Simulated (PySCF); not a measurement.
Someone meant to run PySCF with CASSCF(10,9)/6-31G on pyrrole (C4H5N), singlet, geometry from GFN2-xTB.

PySCF was given this input:
```python
from pyscf import gto, scf, mcscf
import numpy

mol = gto.Mole()
mol.atom = '''
    H     0.02331855   -0.00569419    2.12133513
    N     0.01225989   -0.00299376    1.11530690
    C    -0.00104268    1.10746771    0.33287593
    C     0.00829435   -1.10923850    0.32682311
    C    -0.01369937    0.70723215   -0.97433836
    C    -0.00776355   -0.70199109   -0.97818631
    H    -0.00054049    2.09153871    0.75876769
    H     0.01709616   -2.09558146    0.74733455
    H    -0.02586159    1.34596924   -1.83515419
    H    -0.01456440   -1.33609757   -1.84247771
'''
mol.basis = '6-31g'
mol.verbose = 4
mol.build()

mf = scf.RHF(mol)
mf.kernel()
mc = mcscf.CASSCF(mf, 10, 9)
mc.fix_spin_(ss=0.0)
mc.kernel()
occ = numpy.linalg.eigvalsh(mc.fcisolver.make_rdm1(mc.ci, mc.ncas, mc.nelecas))[::-1]
ss = mc.fcisolver.spin_square(mc.ci, mc.ncas, mc.nelecas)[0]
print('natural occupations', occ.round(4), ' <S^2>', round(ss, 4))
```

The log (banner, timings and long lists left out):

```
initial guess = minao
damping factor = 0
level_shift factor = 0
DIIS = <class 'pyscf.scf.diis.CDIIS'>
diis_start_cycle = 1
diis_space = 8
diis_damp = 0
SCF conv_tol = 1e-09
SCF conv_tol_grad = None
SCF max_cycles = 50
direct_scf = True
direct_scf_tol = 1e-13
Set gradient conv threshold to 3.16228e-05
Initial guess from minao.
init E= -210.453361858475
  HOMO = -0.18375481333132  LUMO = 0.113084716800002  gap/eV = 8.07742
cycle= 1 E= -208.67755080347  delta_E= 1.78  |g|= 0.368  |ddm|= 3.05
  HOMO = -0.308583656845436  LUMO = 0.178087699819331  gap/eV = 13.24300
cycle= 2 E= -208.720979599697  delta_E= -0.0434  |g|= 0.173  |ddm|= 0.744
  HOMO = -0.293732279090639  LUMO = 0.203419177640087  gap/eV = 13.52818
cycle= 3 E= -208.727790626844  delta_E= -0.00681  |g|= 0.0632  |ddm|= 0.25
  HOMO = -0.292601685500621  LUMO = 0.202246166305999  gap/eV = 13.46550
cycle= 4 E= -208.729027807785  delta_E= -0.00124  |g|= 0.00609  |ddm|= 0.105
  HOMO = -0.294307873975212  LUMO = 0.200659959963951  gap/eV = 13.46876
cycle= 5 E= -208.729048212486  delta_E= -2.04e-05  |g|= 0.00226  |ddm|= 0.0142
  HOMO = -0.293654693571729  LUMO = 0.201128410446172  gap/eV = 13.46373
cycle= 6 E= -208.72905233371  delta_E= -4.12e-06  |g|= 0.001  |ddm|= 0.00545
  HOMO = -0.293693234365785  LUMO = 0.201131003317309  gap/eV = 13.46485
cycle= 7 E= -208.729053304869  delta_E= -9.71e-07  |g|= 0.000212  |ddm|= 0.00325
  HOMO = -0.293706677299355  LUMO = 0.201116371250344  gap/eV = 13.46482
cycle= 8 E= -208.729053356771  delta_E= -5.19e-08  |g|= 8.72e-05  |ddm|= 0.000712
  HOMO = -0.29370599984426  LUMO = 0.201119474641228  gap/eV = 13.46489
cycle= 9 E= -208.729053360345  delta_E= -3.57e-09  |g|= 1.82e-05  |ddm|= 0.000164
  HOMO = -0.293707781334389  LUMO = 0.201118376135115  gap/eV = 13.46491
cycle= 10 E= -208.729053360653  delta_E= -3.09e-10  |g|= 5.2e-06  |ddm|= 6.59e-05
  HOMO = -0.293707791764168  LUMO = 0.201118400493175  gap/eV = 13.46491
Extra cycle  E= -208.729053360668  delta_E= -1.43e-11  |g|= 2.11e-06  |ddm|= 1.15e-05
converged SCF energy = -208.729053360668
Traceback (most recent call last):
  File "input.py", line 25, in <module>
  File "site-packages/pyscf/mcscf/mc1step.py", line 870, in kernel
  File "site-packages/pyscf/mcscf/casci.py", line 875, in check_sanity
  File "site-packages/pyscf/mcscf/casci.py", line 825, in ncore
AssertionError
```

Question: Find the mistake and give the fix.

Answer: The numbers of orbitals and electrons are swapped; PySCF takes orbitals first. The run stops with an error: `AssertionError`. Mend: CASSCF(mf, 9, 10).
```diff
 mf.kernel()
-mc = mcscf.CASSCF(mf, 10, 9)
+mc = mcscf.CASSCF(mf, 9, 10)
 mc.fix_spin_(ss=0.0)
```
The mended run converges to -208.83431 Eh.
